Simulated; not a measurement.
Consider the ligand exchange at the Si–Cl bond: `CO[Si](F)(Cl)Cl` + H₂Se → `CO[Si](F)(Cl)[SeH]` + HCl.

Isolated molecules relaxed with PBE0-D4/def2-TZVP; ΔE leaves out vibrations. CCSD(T)/CBS is the MP2 limit (def2-TZVPP, def2-QZVPP) plus CCSD(T) − MP2 in def2-TZVPP, frozen cores. This one scheme is used for every species. DFT in def2-TZVPP. B3LYP here is the variant with VWN-RPA as its local correlation; programs differ in this. For Se outer-core shells are correlated without core-valence functions, which leaves a few kJ/mol of doubt a bond. Scalar relativity is left out up to krypton. Each species was taken in one conformer, which may not be the lowest.

`CO[Si](F)(Cl)Cl`:

Z-matrix (Å, degrees):
```
C
O 1 1.418
H 1 1.093 2 110.8
H 1 1.093 2 110.9 3 -121.6
H 1 1.089 2 107.5 3 119.2
Si 2 1.604 1 126.7 3 66.4
Cl 6 2.012 2 108.1 1 175.2
F 6 1.581 2 111.1 1 -65.7
Cl 6 2.028 2 111.5 1 52.9
```

H₂Se:

Cartesian coordinates in Å:
```
Se -0.467 -0.476 0.153
H 0.790 -0.036 0.768
H -0.323 0.513 -0.921
```

`CO[Si](F)(Cl)[SeH]`:

Z-matrix (Å, degrees):
```
C
O 1 1.418
H 1 1.090 2 107.6
H 1 1.094 2 111.4 3 119.6
H 1 1.093 2 110.4 3 -119.1
Si 2 1.611 1 126.3 3 -165.3
Cl 6 2.025 2 106.7 1 -174.9
F 6 1.588 2 111.6 1 -58.5
Se 6 2.256 2 109.7 1 61.2
H 9 1.469 6 91.4 2 -156.7
```

HCl:

Cartesian coordinates in Å:
```
Cl 0.098 0.591 0.225
H -0.098 -0.591 -0.225
```

**Question.** Is it downhill or uphill in electronic energy at CCSD(T)/CBS, and by how much? (Best estimate.)

**Answer.** Computed: Uphill: ΔE = +37.3 kJ/mol.

**Question.** What do these levels give: r2SCAN-D4, PBE0-D4, B3LYP-D4, ωB97M-V, PBE0, B3LYP, MP2/def2-TZVPP, CCSD/def2-TZVPP, CCSD(T)/def2-TZVPP, MP2/def2-QZVPP, HF/CBS(def2), MP2/CBS(def2)? (Best estimate.)

**Answer.** The calculation gave: r2SCAN-D4 41.3, PBE0-D4 36.4, B3LYP-D4 39.6, ωB97M-V 42.4, PBE0 38.9, B3LYP 43.9, MP2/def2-TZVPP 38.3, CCSD/def2-TZVPP 41.3, CCSD(T)/def2-TZVPP 39.5, MP2/def2-QZVPP 37.3, HF/CBS(def2) 53.6, MP2/CBS(def2) 36.2 kJ/mol.

Largest T1 diagnostic among the species: 0.010.

In def2-TZVPP, CCSD(T) changes the Hartree–Fock value by −13.4 kJ/mol (the triples alone add −1.8 kJ/mol) and MP2 changes it by −14.5 kJ/mol. The D4 term adds −4.3 kJ/mol with B3LYP and −2.4 kJ/mol with PBE0; it sums over pairs of atoms, weighted by their polarisabilities, and B3LYP, whose exchange is more repulsive, gets the larger term.

Wall-clock times of runs on species here (2 to 10 atoms): PBE0-D4/def2-TZVPP single point (4 runs), 0.2 to 6 s each on 2 to 4 threads, plus one NVIDIA H100 GPU for one of the runs; B3LYP-D4/def2-TZVPP single point (4 runs), 0.25 to 7.5 s each on 2 to 4 threads, plus one NVIDIA H100 GPU for one of the runs; PBE0-D4/def2-TZVP vibrational analysis (3 runs), 1.5 s to 1.7 min each on 2 to 4 threads; PBE0-D4/def2-TZVP relaxation (4 runs), 0.65 to 92 s each on 2 to 4 threads, plus one NVIDIA H100 GPU for one of the runs. The processor was AMD EPYC 7R13 (where recorded). Some hosts and some GPUs were shared, so the times are rough. The program was a development build.
